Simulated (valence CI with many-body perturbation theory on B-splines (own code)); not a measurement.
**Fr79+: electric-dipole lines**

Level of theory: valence CI with perturbative core correlation (CI+MBPT): six valence electrons over a frozen Dirac-Fock core [He], a basis of 9 s, 9 p, 8 d, 6 f, 3 g, 1 h functions for each j, with the one-electron correlation potential Σ1, the two-electron term Σ2, the three-electron term Σ3, Breit, model QED; selected CI, second order for the rest, scaled by the run's own slope (own B-spline code, finite nucleus).

The last digits are not significant, and no measured levels were compared; by estimate large intervals hold to a few tenths of a per cent, small ones and those within an open d or f shell to about a per cent. Among the levels kept, up to 1900 cm⁻¹ of a level comes from second order outside the variational space, and about a tenth of that is noise between levels of different J, which matters for small intervals.

Lines 101 to 150 of 229 in falling wavelength, among levels below 15769 eV, chosen from the strongest by gf and those to the six lowest levels. Wavelengths and rates use the calculated energies. Electric multipoles are in the length gauge with retardation, E1 and E2 with the static RPA response of the core. Weak lines are less certain than strong ones. Lines between different terms over intervals too small for the method are left out, as are lines whose strength nearly cancels. The highest levels of a list are the least certain.

Levels are named by their leading jj configuration (3d3/2^4 stands for four electrons in 3d with j = 3/2), which in mixed levels can hold well under half, so a name can repeat and another be missing. Letters in brackets count levels of one name in rising energy.

```tsv
λ vac (nm)	Upper	Lower	A (s⁻¹)	S (a.u.)
1.008	(2s^2 2p1/2^2 2p3/2 3d5/2) J=2	(2s^2 2p1/2^2 2p3/2 3p1/2) J=1	6.25e+09	1.58e-05
0.9936	(2s^2 2p1/2^2 2p3/2 3d5/2) J=3	(2s^2 2p1/2^2 2p3/2 3p1/2) J=2	3.17e+10	1.07e-04
0.6836	(2s^2 2p1/2 2p3/2^2 3p1/2) J=2 [b]	(2s^2 2p1/2^2 2p3/2 3d5/2) J=3	1.13e+10	8.87e-06
0.6354	(2s^2 2p1/2 2p3/2^2 3s) J=3	(2s^2 2p1/2^2 2p3/2 3p3/2) J=2	1.86e+10	1.65e-05
0.5112	(2s^2 2p3/2^4) J=0	(2s 2p1/2^2 2p3/2^3) J=1	3.59e+11	2.37e-05
0.4331	(2s^2 2p1/2 2p3/2^2 3s) J=2 [b]	(2s^2 2p1/2^2 2p3/2 3p1/2) J=2	2.48e+10	4.98e-06
0.3936	(2s^2 2p1/2 2p3/2^2 3p1/2) J=2 [a]	(2s^2 2p1/2^2 2p3/2 3s) J=2	4.40e+10	6.63e-06
0.3862	(2s^2 2p1/2 2p3/2^2 3p1/2) J=2 [b]	(2s^2 2p1/2^2 2p3/2 3s) J=1	2.40e+11	3.41e-05
0.3848	(2s^2 2p1/2 2p3/2^2 3p1/2) J=2 [b]	(2s^2 2p1/2^2 2p3/2 3s) J=2	1.31e+11	1.84e-05
0.3771	(2s^2 2p1/2 2p3/2^2 3p1/2) J=0	(2s^2 2p1/2^2 2p3/2 3s) J=1	4.94e+11	1.31e-05
0.3600	(2s 2p1/2^2 2p3/2^2 3s) J=3	(2s^2 2p1/2^2 2p3/2 3s) J=2	1.59e+13	2.56e-03
0.3591	(2s 2p1/2^2 2p3/2^2 3p1/2) J=3	(2s^2 2p1/2^2 2p3/2 3p1/2) J=2	1.55e+13	2.48e-03
0.3591	(2s 2p1/2^2 2p3/2^2 3p1/2) J=2 [a]	(2s^2 2p1/2^2 2p3/2 3p1/2) J=2	1.77e+12	2.03e-04
0.3590	(2s 2p1/2^2 2p3/2^2 3p1/2) J=2 [a]	(2s^2 2p1/2^2 2p3/2 3p1/2) J=1	1.40e+13	1.60e-03
0.3571	(2s 2p1/2^2 2p3/2^2 3s) J=2 [a]	(2s^2 2p1/2^2 2p3/2 3s) J=1	9.11e+12	1.02e-03
0.3560	(2s 2p1/2^2 2p3/2^2 3s) J=2 [a]	(2s^2 2p1/2^2 2p3/2 3s) J=2	9.29e+12	1.03e-03
0.3511	(2s 2p1/2^2 2p3/2^3) J=2	(2s^2 2p1/2^2 2p3/2^2) J=2	5.02e+13	5.36e-03
0.3494	(2s 2p1/2 2p3/2^4) J=0	(2s^2 2p1/2 2p3/2^3) J=1	1.01e+14	2.12e-03
0.3483	(2s 2p1/2^2 2p3/2^3) J=1	(2s^2 2p1/2^2 2p3/2^2) J=0	3.26e+13	2.04e-03
0.3470	(2s 2p1/2^2 2p3/2^2 3s) J=1 [a]	(2s^2 2p1/2^2 2p3/2 3s) J=1	7.60e+12	4.70e-04
0.3470	(2s 2p1/2 2p3/2^4) J=1	(2s^2 2p1/2 2p3/2^3) J=2	8.86e+13	5.48e-03
0.3466	(2p1/2^2 2p3/2^4) J=0	(2s 2p1/2^2 2p3/2^3) J=1	2.03e+14	4.17e-03
0.3461	(2s 2p1/2^2 2p3/2^2 3s) J=1 [b]	(2s^2 2p1/2^2 2p3/2 3s) J=1	8.86e+13	5.44e-03
0.3459	(2s 2p1/2^2 2p3/2^2 3s) J=1 [a]	(2s^2 2p1/2^2 2p3/2 3s) J=2	4.70e+13	2.88e-03
0.3457	(2s 2p1/2^2 2p3/2^2 3p1/2) J=1 [a]	(2s^2 2p1/2^2 2p3/2 3p1/2) J=2	4.71e+13	2.88e-03
0.3457	(2s 2p1/2^2 2p3/2^2 3p1/2) J=1 [a]	(2s^2 2p1/2^2 2p3/2 3p1/2) J=1	7.02e+12	4.29e-04
0.3457	(2s 2p1/2^2 2p3/2^2 3p1/2) J=1 [b]	(2s^2 2p1/2^2 2p3/2 3p1/2) J=2	1.58e+13	9.65e-04
0.3456	(2s 2p1/2^2 2p3/2^2 3p1/2) J=1 [b]	(2s^2 2p1/2^2 2p3/2 3p1/2) J=1	8.76e+13	5.35e-03
0.3455	(2s 2p1/2^2 2p3/2^2 3p1/2) J=0	(2s^2 2p1/2^2 2p3/2 3p1/2) J=1	5.36e+13	1.09e-03
0.3455	(2s 2p1/2^2 2p3/2^2 3p1/2) J=2 [b]	(2s^2 2p1/2^2 2p3/2 3p1/2) J=2	9.25e+13	9.42e-03
0.3455	(2s 2p1/2^2 2p3/2^2 3p1/2) J=2 [b]	(2s^2 2p1/2^2 2p3/2 3p1/2) J=1	1.02e+13	1.03e-03
0.3453	(2s 2p1/2 2p3/2^4) J=1	(2s^2 2p1/2 2p3/2^3) J=1	1.68e+13	1.02e-03
0.3452	(2s 2p1/2^2 2p3/2^2 3s) J=2 [b]	(2s^2 2p1/2^2 2p3/2 3s) J=1	1.39e+13	1.41e-03
0.3450	(2s 2p1/2^2 2p3/2^2 3s) J=1 [b]	(2s^2 2p1/2^2 2p3/2 3s) J=2	1.56e+13	9.49e-04
0.3441	(2s 2p1/2^2 2p3/2^2 3s) J=2 [b]	(2s^2 2p1/2^2 2p3/2 3s) J=2	8.45e+13	8.50e-03
0.3424	(2s 2p1/2^2 2p3/2^2 3s) J=0	(2s^2 2p1/2^2 2p3/2 3s) J=1	5.12e+13	1.01e-03
0.3408	(2s 2p1/2^2 2p3/2^3) J=1	(2s^2 2p1/2^2 2p3/2^2) J=2	9.03e+13	5.29e-03
0.1903	(2s 2p1/2 2p3/2^4) J=1	(2s^2 2p1/2^2 2p3/2^2) J=0	1.08e+09	1.11e-08
0.1880	(2s 2p1/2 2p3/2^4) J=1	(2s^2 2p1/2^2 2p3/2^2) J=2	1.75e+11	1.72e-06
0.1465	(2s^2 2p1/2^2 2p3/2 3p1/2) J=1	(2s 2p1/2^2 2p3/2^3) J=1	1.03e+10	4.78e-08
0.1465	(2s^2 2p1/2^2 2p3/2 3p1/2) J=2	(2s 2p1/2^2 2p3/2^3) J=1	3.32e+10	2.58e-07
0.1447	(2s^2 2p1/2^2 2p3/2 3p1/2) J=1	(2s 2p1/2^2 2p3/2^3) J=2	5.38e+10	2.41e-07
0.1447	(2s^2 2p1/2^2 2p3/2 3p1/2) J=2	(2s 2p1/2^2 2p3/2^3) J=2	3.40e+09	2.54e-08
0.1390	(2s^2 2p1/2^2 2p3/2 3s) J=2	(2s^2 2p1/2 2p3/2^3) J=2	6.33e+09	4.20e-08
0.1388	(2s^2 2p1/2^2 2p3/2 3s) J=1	(2s^2 2p1/2 2p3/2^3) J=2	2.78e+09	1.10e-08
0.1387	(2s^2 2p1/2^2 2p3/2 3s) J=2	(2s^2 2p1/2 2p3/2^3) J=1	1.24e+09	8.16e-09
0.1385	(2s^2 2p1/2^2 2p3/2 3s) J=1	(2s^2 2p1/2 2p3/2^3) J=1	1.01e+10	3.98e-08
0.1329	(2s^2 2p1/2^2 2p3/2 3p3/2) J=1	(2s 2p1/2^2 2p3/2^3) J=1	7.44e+09	2.59e-08
0.1324	(2s^2 2p1/2^2 2p3/2 3p3/2) J=2	(2s 2p1/2^2 2p3/2^3) J=1	3.25e+09	1.86e-08
0.1320	(2s^2 2p1/2^2 2p3/2 3p3/2) J=0	(2s 2p1/2^2 2p3/2^3) J=1	4.04e+11	4.58e-07
```

The calculation behind this took 4.7 min of wall time on one thread of Intel Xeon at 2.3 GHz. The host was shared, so the time is rough.
